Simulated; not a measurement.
Input (CCSD(T)/def2-QZVPPD):
A basis named .json is the Basis Set Exchange file of that set.

Input:
```yaml
crystal:
  periodic: [false, false, false]
  atoms:
    - {symbol: In, position_ang: [-0.00000000, -0.00000000, -0.61884241]}
    - {symbol: Cl, position_ang: [0.00000000, 0.00000000, 1.78372224]}
basis:
  gaussian:
    orbitals: def2-QZVPPD.json
magnetization: {spin_polarized: true, initial_magnetization: 2}
correlation: {method: ccsd_t, electrons: outside_noble_gas}
```

Output:

```
Functional definition: HF
integrals: 0.80 GiB planned
1040 factors; integrals over basis functions are off by at most 1.0e-3 eV
mean field: 0.70 GiB planned
mean field evaluation 1: about -17651.5761 eV, gradient 9.1e0 eV
mean field evaluation 2: about -17651.6117 eV, gradient 9.1e0 eV
mean field evaluation 4: about -17652.7059 eV, gradient 2.1e0 eV
mean field evaluation 8: about -17652.8562 eV, gradient 5.7e-1 eV
mean field evaluation 16: about -17652.8747 eV, gradient 2.0e-6 eV
mean field evaluation 32: about -17652.8728 eV, gradient 5.0e-1 eV
mean field evaluation 64: about -17652.3928 eV, gradient 7.2e0 eV
mean field evaluation 96: about -17645.8157 eV, gradient 1.8e1 eV
mean field evaluation 128: about -17650.6763 eV, gradient 2.2e-3 eV
mean field evaluation 160: about -17650.5252 eV, gradient 2.2e-3 eV
mean field evaluation 192: about -17650.5285 eV, gradient 1.6e-2 eV
mean field evaluation 224: about -17648.8684 eV, gradient 1.0e0 eV
mean field evaluation 256: about -17649.1011 eV, gradient 6.7e0 eV
mean field evaluation 288: about -17652.4896 eV, gradient 5.1e0 eV
mean field evaluation 320: about -17650.5123 eV, gradient 4.6e0 eV
mean field evaluation 352: about -17650.5285 eV, gradient 1.1e-3 eV
mean field evaluation 384: about -17650.5252 eV, gradient 4.3e-3 eV
mean field evaluation 416: about -17649.5292 eV, gradient 7.0e-4 eV
mean field evaluation 448: about -17648.9224 eV, gradient 8.3e-2 eV
mean field evaluation 480: about -17652.8407 eV, gradient 1.2e0 eV
mean field evaluation 512: about -17650.4903 eV, gradient 7.3e-1 eV
mean field evaluation 544: about -17650.5252 eV, gradient 1.5e-2 eV
mean field evaluation 576: about -17650.5252 eV, gradient 6.5e-3 eV
mean field evaluation 608: about -17648.9035 eV, gradient 2.9e-1 eV
mean field evaluation 640: about -17650.5252 eV, gradient 7.4e-4 eV
mean field -17652.87471080 eV, -648.7311800737 hartree, gradient 3.2e-6 eV, S^2 2.009717; 9 other end points of the search recorded, 0 dependent functions left out
determinant -17652.87471080 eV, -648.7311800737 hartree, with singles and doubles -17659.88161602 eV, -648.9886790909 hartree
determinant -17650.67634411 eV, -648.6503915878 hartree, with singles and doubles -17657.55425575 eV, -648.9031501788 hartree
determinant -17650.52852822 eV, -648.6449594541 hartree, with singles and doubles -17657.78135878 eV, -648.9114960612 hartree
determinant -17650.52518490 eV, -648.6448365894 hartree, with singles and doubles -17657.42817316 eV, -648.8985167289 hartree
determinant -17649.52916242 eV, -648.6082334383 hartree, with singles and doubles -17656.57540122 eV, -648.8671779382 hartree
14 core orbitals not correlated
reference -17652.87471080 eV, -648.7311800737 hartree; 6, 4 occupied and 147, 149 virtual orbitals, 1040 factors
second order -6.45067779 eV of doubles, -0.00000000 eV of singles
coupled cluster: 1.72 GiB planned
cycle   1  -6.92611738 eV  change   -6.1e-1 eV  update   2.0e-2
cycle   2  -6.95039749 eV  change   -2.4e-2 eV  update   5.5e-3
cycle   3  -6.95130155 eV  change   -9.0e-4 eV  update   2.5e-3
cycle   4  -6.95161543 eV  change   -3.1e-4 eV  update   1.1e-3
cycle   5  -6.95206325 eV  change   -4.5e-4 eV  update   6.2e-4
cycle   6  -6.95224710 eV  change   -1.8e-4 eV  update   2.5e-4
cycle   7  -6.95228771 eV  change   -4.1e-5 eV  update   9.5e-5
cycle   8  -6.95230654 eV  change   -1.9e-5 eV  update   3.8e-5
cycle   9  -6.95229735 eV  change    9.2e-6 eV  update   1.5e-5
cycle  10  -6.95229068 eV  change    6.7e-6 eV  update   5.7e-6
perturbative correction -0.33695675 eV, -0.0123829321 hartree
Total energy: -17660.16395823 eV, -648.9990549760 hartree
```

This is an excited triplet: at this geometry the singlet lies 3.24 eV lower at CCSD(T)/CBS(def2-TZVPPD,def2-QZVPPD).
